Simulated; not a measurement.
Consider the substitution at a C–O bond: `OC(O)I` + HCl → `OC(Cl)I` + H₂O.

Gas-phase electronic energies from the program, PBE0-D4/def2-TZVP geometries. CBS: MP2 limit from def2 TZ/QZ plus the TZ coupled-cluster correction, frozen cores. This one scheme is used for every species. DFT in def2-TZVPP. B3LYP here is the variant with VWN-RPA as its local correlation; programs differ in this. def2 core potentials past Kr. For I outer-core shells are correlated without core-valence functions, which leaves a few kJ/mol of doubt a bond. Each species was taken in one conformer, which may not be the lowest.

| level | ΔE (kJ/mol) | difference from CCSD(T)/CBS |
| --- | --- | --- |
| revPBE-D4 | 1.0 | -1.4 |
| r2SCAN0-D4 | 10.3 | 7.9 |
| ωB97M-V | 10.1 | 7.7 |
| B2PLYP | 8.5 | 6.1 |
| r2SCAN | 8.4 | 6.0 |
| B3LYP | 10.6 | 8.2 |
| RPA@PBE/def2-TZVPP | 11.7 | 9.3 |
| MP2/def2-SVP | 25.2 | 22.8 |
| HF/def2-TZVPP | 23.5 | 21.1 |
| SCS-MP2/def2-TZVPP | 6.4 | 4.0 |
| CCSD(T)/CBS | 2.4 | 0 |

Q: What do rigid-rotor, harmonic-oscillator terms from PBE0-D4/def2-TZVP frequencies (298.15 K, 1 bar) make of the CCSD(T)/CBS value? (An estimate is asked.)

A: Computed: ΔZPE = +2.7 kJ/mol, ΔH = +5.9 kJ/mol, ΔS = 7 J/(mol·K), ΔG = +3.8 kJ/mol.

Largest T1 diagnostic among the species: 0.010.

From BLYP to BHLYP (50 % exact exchange), in def2-TZVPP and without D4, ΔE moves by +8.6 kJ/mol. In def2-TZVPP, CCSD(T) changes the Hartree–Fock value by −12.5 kJ/mol (the triples alone add −2.8 kJ/mol) and MP2 changes it by −20.5 kJ/mol. At CCSD(T), def2-SVP lies +28.5 kJ/mol from the extrapolated value and def2-TZVPP +8.6 kJ/mol.

CCSD(T)/CBS has its own doubt, a few kJ/mol and more with outer-core shells, so smaller differences from it don't rank the levels.

Wall times of runs on species here (2 to 7 atoms): revPBE-D4/def2-TZVPP single point (4 runs), 0.2 to 2.4 s each; PBE0-D4/def2-TZVPP single point (4 runs), 0.2 to 3.7 s each; r2SCAN0-D4/def2-TZVPP single point (4 runs), 0.4 to 7 s each; B97M-V/def2-TZVPP single point (4 runs), 0.55 to 12 s each; PBE0-D4/def2-TZVP relaxation (4 runs), 0.65 to 36 s each; PBE0-D4/def2-TZVP vibrational analysis (4 runs), 0.8 s to 2 min each. They ran on 2 threads of Arm Neoverse V1 or Intel Xeon Platinum 8581C (where recorded). Some hosts were shared, and the program was a development build.
